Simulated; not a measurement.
Results of a calculation; reference values are marked as such.
Np XXVI, 68 electrons, occupied as [Xe] 4f14.

Code: a radial shooting solver on a logarithmic mesh with Libxc functionals. Model: Dirac Kohn-Sham, exchange-only PBE, spin-unpolarised, spherical densities, finite nucleus; Fermi nuclear charge, rms radius 5.7436 fm.

Energy parts (Ry):
total: -57231.0996
kinetic: 70511.2003
electron-nucleus: -144888.1774
Hartree: 18064.0843
exchange: -918.2068

Orbitals (lengths in bohr, moments of r in powers of bohr):
orbital  occ.  eigenvalue (Ry)  <1/r>
1s1/2       2        -8773.581  124.8
2s1/2       2        -1683.246  31.65
2p1/2       2        -1627.181  31.64
2p3/2       4        -1330.266  23.08
3s1/2       2        -460.2219  11.52
3p1/2       2        -434.3636  11.43
3p3/2       4        -365.6223  9.169
3d3/2       4        -324.2569  9.074
3d5/2       6        -310.3656  8.622
4s1/2       2        -150.6738  4.962
4p1/2       2        -138.8874  4.858
4p3/2       4        -120.6492  4.082
4d3/2       4        -101.7549  3.910
4d5/2       6        -98.37705  3.753
4f5/2       6        -73.54665  3.508
4f7/2       8        -72.63959  3.449
5s1/2       2        -64.97257  2.345
5p1/2       2        -60.06538  2.259
5p3/2       4        -54.81098  1.994

The highest occupied level is 5p3/2 at -745.74 eV. The density falls to 0.001 e/bohr^3 at r = 1.54 bohr. Summed over all electrons, <r^2> = 8.611 bohr^2, which gives a Langevin (diamagnetic) susceptibility term of -6.82 x 10^-6 cm^3/mol.

Cost: the calculation behind this took 0.12 s of wall time on one thread (processor not recorded).
